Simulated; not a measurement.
Reactions of C2H6BN, SMILES `BCN=C`.

Program: an electronic-structure code. Geometries: PBE0-D4/def2-TZVP. ΔE: electronic, gas phase. CCSD(T)/CBS is the MP2 limit (def2-TZVPP, def2-QZVPP) plus CCSD(T) − MP2 in def2-TZVPP, frozen cores. This one scheme is used for every species. For Br, Ge outer-core shells are correlated without core-valence functions, which leaves a few kJ/mol of doubt a bond. Scalar relativity is left out up to krypton. Each species was taken in one conformer, which may not be the lowest.

Problem. Order these by ΔE at CCSD(T)/CBS, lowest first. (An estimate is asked.)
A. `BCN=C` → `BC(C)=N`
B. `BCN=C` + `[AlH2][SH]` → `B[S][AlH2]` + `C=NC`
C. `BCN=C` → `CB1CN1`
D. `BCN=C` + `OB[SiH2][AlH2]` → `BOB[SiH2][AlH2]` + `C=NC`
E. `BCN=C` + CH₃OH → `BCOC` + `C=N`
F. `BCN=C` + `[SiH3]O[SiH2]Br` → `BO[SiH2]Br` + `C=NC[SiH3]`
G. `BCN=C` + CH₃NH₂ → `C=NCNC` + BH₃
H. `BCN=C` + `[NH2][GeH3]` → `BC[NH][GeH3]` + `C=N`

Solution. C (-1.31 eV), D (-1.16 eV), B (-0.84 eV), A (-0.38 eV), F (-0.19 eV), E (+0.26 eV), H (+0.35 eV), G (+0.53 eV).

Largest T1 diagnostic: 0.017, for `BOB[SiH2][AlH2]`.

Wall times of runs on species here: PBE0-D4/def2-TZVP vibrational analysis (18 runs), 3.5 s to 3.3 min each. They ran on 2 to 4 threads of various AMD EPYC and Arm Neoverse processors (where recorded), plus one NVIDIA H100 GPU for one of the runs. Some shared hosts and GPUs; development build.
